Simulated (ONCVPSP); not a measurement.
## radium: one change to an ONCV potential, before and after

radium (Ra), optimised norm-conserving Vanderbilt (ONCV), made with ONCVPSP 4.0.1 (PBE, scalar-relativistic). Core [Xe] 4f14 5d10, reference 6s2 6p6 7s2. Waves: 6s+7s: rc 2.30 bohr, ncon 3, nbas 6, qcut 5.3 1/bohr, 2 projectors; 6p: rc 2.75 bohr, ncon 3, nbas 6, qcut 4 1/bohr, 2 projectors, debl 2 Ha; d scattering state at 0.22 Ha: rc 2.30 bohr, ncon 4, nbas 9, qcut 4.7 1/bohr, local. Local part: the d channel. Core correction: Teter function, fcfact 3, rcfact 1.35.

In the d channel the program set the typed energies aside and used 0.050 Ha.

All-electron outer shells of the reference configuration (PBE, scalar-relativistic, ld1.x):

```
shell  level (eV)  outermost node (bohr)  outermost maximum (bohr)
   6s      -34.97                   0.86                      1.53
   6p      -16.58                   0.98                      1.84
   7s       -3.28                   2.00                      4.10
```

Change: d: nproj 1; local potential polynomial inside 1.80 bohr (lpopt 5, dvloc0 0 Ha).

Cutoffs: the cutoffs (Ha) at which the residual kinetic energy of the hardest occupied pseudo-wave falls to 1 and 0.1 mHa per electron; they do not see the model core or the augmentation charge, which bear on the density cutoff. Errors are all-electron minus pseudo energies relative to the spin-unpolarised reference configuration.

Predict the effect on cutoff, ghosts and configuration errors.

The potential gets neither clearly harder nor softer (9.7 Ha and 11 Ha → 9.7 Ha and 11 Ha); the bound ghost in s disappears; the lowest positive-energy flag moves from none to s at 34.0 eV; of the 4 tests that both files solve, the error grows in 0 and shrinks in 1 by more than 15 % and 0.3 meV (median size 1.1 → 1.2 meV); the range in which the s phases agree narrows (upper end at the end of the scan → 1.1); the range in which the d phases agree narrows (upper end 2.2 → 0.9). In the separable form a ghost depends on how the local part lies against the semilocal potential of the channel, so the choice of the local part can create or remove one.

| quantity | base | changed |
| --- | --- | --- |
| cutoff, loose | 9.7 Ha | 9.7 Ha |
| cutoff, tight | 11 Ha | 11 Ha |
| bound ghosts | s | none |
| GHOST(+) flags under 300 eV | none | s at 34.0 eV, p at 89.1 eV |
| error for 6s2 6p6 7s1, meV [ΔE 5.45 eV] | -0.8 | -0.8 |
| error for 6s2 6p6 7s0, meV [ΔE 15.59 eV] | -1.5 | -1.5 |
| error for 6s2 6p6 7s1.5, meV [ΔE 2.17 eV] | -0.3 | -0.3 |
| error for 6s2 6p6 6d1 7s0, meV [ΔE 7.08 eV] | -8.7 | -7.3 |
| s: phases at 2.34 bohr within 0.05 rad from the reference energy up to (Ha; the scan ends near 5) | to the end of the scan | 1.1 |
| p: phases at 2.80 bohr within 0.05 rad from the reference energy up to (Ha; the scan ends near 5) | 3.9 | 3.0 |
| d: phases at 2.34 bohr within 0.05 rad from the reference energy up to (Ha; the scan ends near 5) | 2.2 | 0.9 |
| rms error of d²Exc/dni dnj with the model core, mHa | 0.93 | 0.93 |

 A true bound ghost makes a file unfit for plane-wave use even where its test errors are small: the radial tests pick states by their node count and pass the ghost by.

Timing: of two timed runs behind this, the shorter took 5.3 s of wall time and the longer 5.5 s, on one thread (processor not recorded).
